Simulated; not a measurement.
`NC[SiH]([SiH3])S` → `C[SiH](S)N[SiH3]`  (isomerisation)

Isolated molecules relaxed with PBE0-D4/def2-TZVP; ΔE leaves out vibrations. CBS: MP2 limit from def2 TZ/QZ plus the TZ coupled-cluster correction, frozen cores. Functionals use def2-TZVPP. B3LYP here is the variant with VWN-RPA as its local correlation; programs differ in this. Each species was taken in one conformer, which may not be the lowest.

| level | ΔE (eV) | difference from CCSD(T)/CBS |
| --- | --- | --- |
| PBE-D4 | -1.82 | 0.32 |
| r2SCAN-D4 | -2.08 | 0.06 |
| PBE0-D4 | -1.93 | 0.21 |
| B3LYP-D4 | -2.09 | 0.05 |
| ωB97X-V | -2.07 | 0.07 |
| ωB97M-V | -2.16 | -0.02 |
| B2PLYP | -2.15 | -0.01 |
| r2SCAN | -2.08 | 0.06 |
| B3LYP | -2.06 | 0.08 |
| MP2/def2-TZVPP | -2.26 | -0.12 |
| SCS-MP2/def2-TZVPP | -2.24 | -0.10 |
| CCSD(T)/def2-TZVPP | -2.12 | 0.02 |
| HF/def2-QZVPP | -2.33 | -0.19 |
| MP2/def2-QZVPP | -2.28 | -0.14 |
| SCS-MP2/def2-QZVPP | -2.26 | -0.12 |
| CCSD/CBS(def2) | -2.17 | -0.03 |
| CCSD(T)/CBS | -2.14 | 0 |

Largest T1 diagnostic among the species: 0.011.

From PBE to PBE0 (25 % exact exchange), in def2-TZVPP and without D4, ΔE moves by −0.12 eV. In def2-TZVPP, CCSD(T) changes the Hartree–Fock value by +0.19 eV (the triples alone add +0.03 eV) and MP2 changes it by +0.06 eV.

CCSD(T)/CBS has its own doubt, a few kJ/mol and more with outer-core shells, so smaller differences from it don't rank the levels.

Wall times of runs on species here (14 atoms): PBE-D4/def2-TZVPP single point (2 runs), 2.2 to 3.2 s each; B3LYP-D4/def2-TZVPP single point (2 runs), 4.2 to 4.4 s each; MP2/def2-QZVPP single point (2 runs), 3.7 to 6.5 s each; PBE0-D4/def2-TZVP relaxation (2 runs), 36 to 82 s each. They ran on one NVIDIA H100 GPU, with 2 threads of AMD EPYC 7R13. The hosts and some GPUs were shared with other jobs. The program was a development build.
